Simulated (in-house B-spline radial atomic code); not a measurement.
Whole-atom quantities along the 44-electron series, configuration 1s2 2s2 2p6 3s2 3p6 3d10 4s2 4p6 4d3/2(4) 4d5/2(4). Breit and QED terms are first order and not part of the total energy; the density at the nucleus is averaged over the nuclear charge. Computed with a radial B-spline atomic code at the basis-set limit: Dirac-Hartree-Fock, jj configuration that fills j = l - 1/2 first, finite nuclei.

```json
{"ion": "Ir33+", "Z": "77", "E/Z² (Eh)": "-2.9123", "Σ<r²> (bohr²)": "3.7755", "n(0)/Z³ (bohr⁻³)": "3.6368", "Lamb diamagnetic shielding (ppm)": "9490.22", "repulsion over attraction": "0.10089", "Breit energy (eV)": "523.89", "self-energy (eV)": "444.85", "vacuum polarisation (eV)": "-83.701"}
{"ion": "Pt34+", "Z": "78", "E/Z² (Eh)": "?", "Σ<r²> (bohr²)": "?", "n(0)/Z³ (bohr⁻³)": "?", "Lamb diamagnetic shielding (ppm)": "?", "repulsion over attraction": "?", "Breit energy (eV)": "?", "self-energy (eV)": "?", "vacuum polarisation (eV)": "?"}
{"ion": "Au35+", "Z": "79", "E/Z² (Eh)": "-2.9413", "Σ<r²> (bohr²)": "3.4924", "n(0)/Z³ (bohr⁻³)": "3.9461", "Lamb diamagnetic shielding (ppm)": "9849.86", "repulsion over attraction": "0.098228", "Breit energy (eV)": "572.47", "self-energy (eV)": "492.03", "vacuum polarisation (eV)": "-95.314"}
{"ion": "Hg36+", "Z": "80", "E/Z² (Eh)": "-2.9557", "Σ<r²> (bohr²)": "3.3624", "n(0)/Z³ (bohr⁻³)": "4.1102", "Lamb diamagnetic shielding (ppm)": "10033.1", "repulsion over attraction": "0.09693", "Breit energy (eV)": "597.98", "self-energy (eV)": "517.2", "vacuum polarisation (eV)": "-101.66"}
{"ion": "Tl37+", "Z": "81", "E/Z² (Eh)": "?", "Σ<r²> (bohr²)": "?", "n(0)/Z³ (bohr⁻³)": "?", "Lamb diamagnetic shielding (ppm)": "?", "repulsion over attraction": "?", "Breit energy (eV)": "?", "self-energy (eV)": "?", "vacuum polarisation (eV)": "?"}
{"ion": "Pb38+", "Z": "82", "E/Z² (Eh)": "?", "Σ<r²> (bohr²)": "?", "n(0)/Z³ (bohr⁻³)": "?", "Lamb diamagnetic shielding (ppm)": "?", "repulsion over attraction": "?", "Breit energy (eV)": "?", "self-energy (eV)": "?", "vacuum polarisation (eV)": "?"}
{"ion": "Bi39+", "Z": "83", "E/Z² (Eh)": "-2.9989", "Σ<r²> (bohr²)": "3.0119", "n(0)/Z³ (bohr⁻³)": "4.6678", "Lamb diamagnetic shielding (ppm)": "10597.9", "repulsion over attraction": "0.09315", "Breit energy (eV)": "679.62", "self-energy (eV)": "599.56", "vacuum polarisation (eV)": "-123.21"}
{"ion": "Po40+", "Z": "84", "E/Z² (Eh)": "-3.0133", "Σ<r²> (bohr²)": "2.9067", "n(0)/Z³ (bohr⁻³)": "4.8658", "Lamb diamagnetic shielding (ppm)": "10791.4", "repulsion over attraction": "0.091926", "Breit energy (eV)": "708.62", "self-energy (eV)": "629.47", "vacuum polarisation (eV)": "-131.29"}
{"ion": "At41+", "Z": "85", "E/Z² (Eh)": "-3.0277", "Σ<r²> (bohr²)": "2.8068", "n(0)/Z³ (bohr⁻³)": "5.1024", "Lamb diamagnetic shielding (ppm)": "10988", "repulsion over attraction": "0.090717", "Breit energy (eV)": "738.55", "self-energy (eV)": "660.68", "vacuum polarisation (eV)": "-139.93"}
{"ion": "Rn42+", "Z": "86", "E/Z² (Eh)": "-3.0421", "Σ<r²> (bohr²)": "2.7117", "n(0)/Z³ (bohr⁻³)": "5.2735", "Lamb diamagnetic shielding (ppm)": "11187", "repulsion over attraction": "0.08953", "Breit energy (eV)": "769.4", "self-energy (eV)": "693.24", "vacuum polarisation (eV)": "-148.95"}
{"ion": "Fr43+", "Z": "87", "E/Z² (Eh)": "-3.0566", "Σ<r²> (bohr²)": "2.6211", "n(0)/Z³ (bohr⁻³)": "5.5221", "Lamb diamagnetic shielding (ppm)": "11389.6", "repulsion over attraction": "0.088355", "Breit energy (eV)": "801.27", "self-energy (eV)": "727.24", "vacuum polarisation (eV)": "-158.69"}
{"ion": "Ra44+", "Z": "88", "E/Z² (Eh)": "-3.0711", "Σ<r²> (bohr²)": "2.5348", "n(0)/Z³ (bohr⁻³)": "5.7743", "Lamb diamagnetic shielding (ppm)": "11595.3", "repulsion over attraction": "0.087195", "Breit energy (eV)": "834.14", "self-energy (eV)": "762.76", "vacuum polarisation (eV)": "-169.02"}
{"ion": "Ac45+", "Z": "89", "E/Z² (Eh)": "-3.0857", "Σ<r²> (bohr²)": "2.4525", "n(0)/Z³ (bohr⁻³)": "6.084", "Lamb diamagnetic shielding (ppm)": "11804.9", "repulsion over attraction": "0.086046", "Breit energy (eV)": "868.08", "self-energy (eV)": "799.87", "vacuum polarisation (eV)": "-180.11"}
{"ion": "Th46+", "Z": "90", "E/Z² (Eh)": "-3.1003", "Σ<r²> (bohr²)": "2.3739", "n(0)/Z³ (bohr⁻³)": "6.3162", "Lamb diamagnetic shielding (ppm)": "12017.1", "repulsion over attraction": "0.084919", "Breit energy (eV)": "903.02", "self-energy (eV)": "838.61", "vacuum polarisation (eV)": "-191.68"}
{"ion": "Pa47+", "Z": "91", "E/Z² (Eh)": "-3.115", "Σ<r²> (bohr²)": "2.2988", "n(0)/Z³ (bohr⁻³)": "6.6854", "Lamb diamagnetic shielding (ppm)": "12234.2", "repulsion over attraction": "0.083796", "Breit energy (eV)": "939.14", "self-energy (eV)": "879.14", "vacuum polarisation (eV)": "-204.31"}
{"ion": "U48+", "Z": "92", "E/Z² (Eh)": "-3.1297", "Σ<r²> (bohr²)": "2.2271", "n(0)/Z³ (bohr⁻³)": "6.9166", "Lamb diamagnetic shielding (ppm)": "12453.7", "repulsion over attraction": "0.082697", "Breit energy (eV)": "976.28", "self-energy (eV)": "921.46", "vacuum polarisation (eV)": "-217.31"}
{"ion": "Np49+", "Z": "93", "E/Z² (Eh)": "-3.1447", "Σ<r²> (bohr²)": "2.1584", "n(0)/Z³ (bohr⁻³)": "7.3521", "Lamb diamagnetic shielding (ppm)": "12679", "repulsion over attraction": "0.081597", "Breit energy (eV)": "1014.73", "self-energy (eV)": "965.81", "vacuum polarisation (eV)": "-231.71"}
{"ion": "Pu50+", "Z": "94", "E/Z² (Eh)": "-3.1596", "Σ<r²> (bohr²)": "2.0927", "n(0)/Z³ (bohr⁻³)": "7.6148", "Lamb diamagnetic shielding (ppm)": "12906.7", "repulsion over attraction": "0.080523", "Breit energy (eV)": "1054.23", "self-energy (eV)": "1012.16", "vacuum polarisation (eV)": "-246.44"}
```

Problem. Fill in the row of Pt34+.

Solution. E/Z² (Eh): -2.9268; Σ<r²> (bohr²): 3.6299; n(0)/Z³ (bohr⁻³): 3.7855; Lamb diamagnetic shielding (ppm): 9668.91; repulsion over attraction: 0.099547; Breit energy (eV): 547.78; self-energy (eV): 467.93; vacuum polarisation (eV): -89.329.

Problem. Fill in the row of Tl37+.

Solution. E/Z² (Eh): -2.9701; Σ<r²> (bohr²): 3.2393; n(0)/Z³ (bohr⁻³): 4.2886; Lamb diamagnetic shielding (ppm): 10218.8; repulsion over attraction: 0.095651; Breit energy (eV): 624.33; self-energy (eV): 543.48; vacuum polarisation (eV): -108.42.

Problem. Fill in the row of Pb38+.

Solution. E/Z² (Eh): -2.9845; Σ<r²> (bohr²): 3.1226; n(0)/Z³ (bohr⁻³): 4.4722; Lamb diamagnetic shielding (ppm): 10407; repulsion over attraction: 0.094392; Breit energy (eV): 651.53; self-energy (eV): 570.92; vacuum polarisation (eV): -115.59.

Problem. With what power of Z does the column «Breit energy (eV)» change over this range?

Solution. A fit of the logarithm of its size against log Z from Z = 77 to 94 has slope 3.50.

Time and hardware: 18 timed runs behind this took 0.41 to 0.59 s of wall time each (median 0.56 s), on one thread (processor not recorded).
